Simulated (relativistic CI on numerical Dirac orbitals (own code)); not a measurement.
Ions with 37 electrons, Bk LXI to Lr LXVII

Method of calculation: Dirac-Coulomb-Breit CI, orbitals from a KLI potential per configuration, a model potential for QED, unscaled Slater integrals (own radial code, finite nucleus).

CI space (outside the closed core [Ar] 3d10): 4s2 4p6 4d, 4s2 4p6 5s, 4s2 4p5 4d2, 4s2 4p6 4f, 4s 4p6 4d2, 4s2 4p5 4d 4f, 4s2 4p6 5p. Double excitations out of closed p, d and f shells are left out; levels of such configurations are missing from the list, as are those of other unlisted configurations, and high levels can miss mixing partners.

Energies above each ion's lowest level, in eV. Levels are followed by their leading LS label, which can pass from one level to another where the coupling changes.

```
     Ion  4s2 4p6 4d 2D_3/2  4s2 4p6 4d 2D_5/2  4s2 4p5 4d2 4D°_3/2  4s2 4p5 4d2 4D°_1/2  4s2 4p5 4d2 4F°_5/2  4s2 4p5 4d2 2G°_7/2  4s2 4p5 4d2 2P°_3/2
  Bk LXI                  0             79.634                239.5                242.2               245.18               246.88               259.97
 Cf LXII                  0             83.893               243.44               246.28               249.22                250.9               264.24
Es LXIII                  0             88.325                247.4               250.38               253.28               254.94               268.53
 Fm LXIV                  0             92.932               251.37               254.49               257.35               258.99               272.83
  Md LXV                  0             97.721               255.36               258.62               261.44               263.06               277.15
 No LXVI                  0              102.7               259.37               262.76               265.55               267.14               281.49
Lr LXVII                  0             107.86               263.39               266.92               269.67               271.24               285.84
```

The lowest level keeps the configuration 4s2 4p6 4d and J = 3/2 throughout.

Between Z = 100 and 103 the energy of 4s2 4p6 4d 2D_5/2 follows a local power law Z^5.0. For orientation: electrostatic splittings inside a shell grow about linearly with the screened charge, excitations that change n as its square, and fine structure as its fourth power; written in Z itself the exponents are larger, since the screened charge grows faster in proportion.

Cost: 7 timed runs behind this took 0.49 to 0.52 s of wall time each (median 0.5 s), on one thread of Arm Neoverse N1. The hosts were shared, so the times are rough.
